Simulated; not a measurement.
Computed against measured: atomisation enthalpy at 298 K

8 molecules with halogens; the atomisation enthalpy at 298 K in kJ/mol, computed less measured. Shapes, held fixed at every level: PBE0-D4/def2-TZVP. Flexible molecules stand in one conformer, not always the lowest. Thermal terms are harmonic and unscaled (PBE0-D4/def2-TZVP); the spin-orbit lowering of the free atoms is taken from their spectra. Programs: an electronic-structure code. Measured values: Active Thermochemical Tables, CRC Handbook of Chemistry and Physics, NIST-JANAF tables.

Levels: A = HF/def2-SVP; B = PBE-D4/def2-TZVPP; C = BHLYP-D4/def2-TZVPP.

| molecule | from tabulated heats | A | B | C |
| --- | --- | --- | --- | --- |
| BOF (SMILES O=BF) | 1501 | -435 | +41 | -117 |
| AsBr3 (arsenous tribromide) | 768 | -442 | +63 | -66 |
| CBr2Cl2 (dibromodichloromethane) | 1180 | -593 | +88 | -134 |
| CBr3F (SMILES FC(Br)(Br)Br) | 1264 | -614 | +100 | -141 |
| CH2ClF (chlorofluoromethane) | 1617 | -495 | +56 | -80 |
| CH3Br (bromomethane) | 1519 | -407 | +21 | -43 |
| C2H3I (vinyl iodide) | 2064 | -595 | +59 | -80 |
| C2HBrClF3 (1-bromo-2-chloro-1,1,2-trifluoroethane) | 2768 | -970 | +174 | -192 |

Q: Which level does best on this set, which worst, and which err to one side?

A: 
```tsv
level	kind	mean error	mean absolute error	worst case
HF/def2-SVP	Hartree–Fock	-568.9	568.9	C2HBrClF3
PBE-D4/def2-TZVPP	GGA	+75.2	75.2	C2HBrClF3
BHLYP-D4/def2-TZVPP	global hybrid	-106.6	106.6	C2HBrClF3
```

On this set PBE-D4/def2-TZVPP has the smallest mean absolute error and HF/def2-SVP the largest. HF/def2-SVP is too low in 8 of 8; PBE-D4/def2-TZVPP is too high in 8 of 8; BHLYP-D4/def2-TZVPP is too low in 8 of 8. The heats of AsBr3, C2HBrClF3 come from older tables and can be uncertain by 10 kJ/mol or more. The molecules' own spin-orbit binding is left out, so errors for heavy halides read too negative. The tabulated value of BOF is in doubt (older tables, estimates, or at odds with other calculations) and kept here. Over the 7 molecules whose values aren't doubted the mean absolute errors are A 588.0; B 80.1; C 105.1. Hartree–Fock lacks correlation and underbinds. For atoms past krypton def2 sets carry core potentials with scalar relativity. Relativity is left out for As, Br. The set is small.

Time and hardware: 32 timed runs behind this (inputs of 3 to 8 atoms) took 0.35 s to 2 min of wall time each (median 3.6 s), on 2 to 4 threads of various AMD EPYC and Arm Neoverse processors (where recorded), plus one NVIDIA H100 GPU for 2 of the runs. Of these: PBE-D4/def2-TZVPP single point (8 runs), 0.7 to 4.1 s each on 2 to 4 threads; BHLYP-D4/def2-TZVPP single point (8 runs), 0.6 to 8.5 s each on 2 to 4 threads; PBE0-D4/def2-TZVP vibrational analysis (8 runs), 9.5 s to 2 min each on 2 to 4 threads, plus one NVIDIA H100 GPU for one of the runs. The times give a sense of scale, and aren't a controlled comparison. Some hosts and some GPUs were shared with other jobs. The program was a development build.
